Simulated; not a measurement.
Reaction (cleavage of the Ge–Si bond): `F[Si]1([GeH3])CO1` + `[GeH3][SeH]` → `[GeH3][Se][GeH3]` + `F[SiH]1CO1`

Computed with an electronic-structure code on PBE0-D4/def2-TZVP structures; ΔE is electronic, products minus reactants. CCSD(T)/CBS is the MP2 limit (def2-TZVPP, def2-QZVPP) plus CCSD(T) − MP2 in def2-TZVPP, frozen cores. Functionals use def2-TZVPP. For Ge, Se outer-core shells are correlated without core-valence functions, which leaves a few kJ/mol of doubt a bond. Scalar relativity is left out up to krypton.

```tsv
species	ωB97X-V energy (Eh)
`F[Si]1([GeH3])CO1`	-2582.52486
`[GeH3][SeH]`	-4480.56410
`[GeH3][Se][GeH3]`	-6558.60282
`F[SiH]1CO1`	-504.50230
```

(1) Work out ΔE.

Largest T1 diagnostic among the species: 0.013.

## Answers

(1) ΔE = (-6558.60282) + (-504.50230) − (-2582.52486) − (-4480.56410) = -0.01616 Eh = -42.4 kJ/mol. CCSD(T)/CBS gives -46.1 kJ/mol.

In def2-TZVPP, CCSD(T) changes the Hartree–Fock value by +12.0 kJ/mol (the triples alone add +0.6 kJ/mol) and MP2 changes it by +3.5 kJ/mol. From PBE to PBE0 (25 % exact exchange), in def2-TZVPP and without D4, ΔE moves by −6.0 kJ/mol.

Wall times of runs on species here (6 to 10 atoms): PBE0-D4/def2-TZVPP single point (4 runs), 1.9 to 3.5 s each; CCSD(T)/def2-TZVPP single point (4 runs), 31 s to 4 min each. They ran on 2 to 4 threads of various Arm Neoverse processors. The hosts were shared, and the program was a development build.
